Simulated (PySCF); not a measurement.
**Deuteron quadrupole couplings in Sn(vinyl)3(OMe)**

Compound: Sn(vinyl)3(OMe), C7H12OSn.
Geometry (PBE0-D3(BJ)/def2-SVP, Å), atoms numbered from 1 in this order:
```xyz
21
C7H12OSn angstrom
Sn     0.0145   -0.0080    0.0467
C     -0.1133   -0.1137    2.1789
C      0.5483   -1.0302    2.8914
H     -0.7501    0.6074    2.7064
H      1.2006   -1.7766    2.4239
H      0.4713   -1.0829    3.9846
C      1.9736   -0.1672   -0.7635
C      2.7696    0.8855   -0.9698
H      2.3206   -1.1698   -1.0408
H      2.4689    1.9102   -0.7218
H      3.7720    0.7762   -1.4015
C     -0.9989    1.7105   -0.7195
C     -0.6038    2.3070   -1.8484
H     -1.8626    2.1154   -0.1774
H      0.2518    1.9438   -2.4297
H     -1.1185    3.1880   -2.2515
O     -0.8225   -1.6778   -0.6692
C     -2.1360   -2.0135   -0.3544
H     -2.3147   -2.1103    0.7370
H     -2.3784   -2.9916   -0.8071
H     -2.8791   -1.2865   -0.7438
```

Level: PBE0/pcSseg-1 (def2-TZVP on Sn) (PySCF, non-relativistic but for the core potentials past Kr); Q(2H) = 0.00286 b; rigid geometry, the same for H and D, with no vibrational averaging.

Problem. Rank these positions by the coupling χzz of a deuteron there, largest first.
A. H5 (hydrogen on carbon)
B. H21 (hydrogen on carbon)
C. H20 (hydrogen on carbon)

Solution. A (201 kHz), C (189 kHz), B (182 kHz).

Problem. Give the electric field gradient Vzz (the principal value of largest size), its asymmetry and the 2H coupling at each hydrogen.

Solution. 
```csv
atom,bonded to,bond length (Å),Vzz (au),η,χzz (kHz)
H4,C2,1.097,0.3009,0.03,202
H5,C3,1.096,0.2985,0.06,201
H6,C3,1.097,0.2987,0.04,201
H9,C7,1.097,0.3000,0.03,202
H10,C8,1.096,0.2980,0.05,200
H11,C8,1.097,0.2996,0.04,201
H14,C12,1.097,0.3010,0.03,202
H15,C13,1.096,0.2955,0.05,199
H16,C13,1.097,0.2989,0.03,201
H19,C18,1.110,0.2690,0.07,181
H20,C18,1.105,0.2811,0.06,189
H21,C18,1.110,0.2703,0.07,182
```

The structure is a single PBE0-D3(BJ)/def2-SVP conformer in the gas phase; no vibrational or solvent corrections. Atoms past krypton carry effective core potentials; spin–orbit coupling is left out. With so small a basis the couplings can be 20 % off.

Time and hardware: the PBE0/pcSseg-1 Sn:def2-TZVP NMR shielding run behind this (21 atoms in its input) took 3.6 min of wall time on one thread of Intel Xeon at 2.5 GHz, with a peak memory of 1.4 GiB. The host was shared with other jobs.
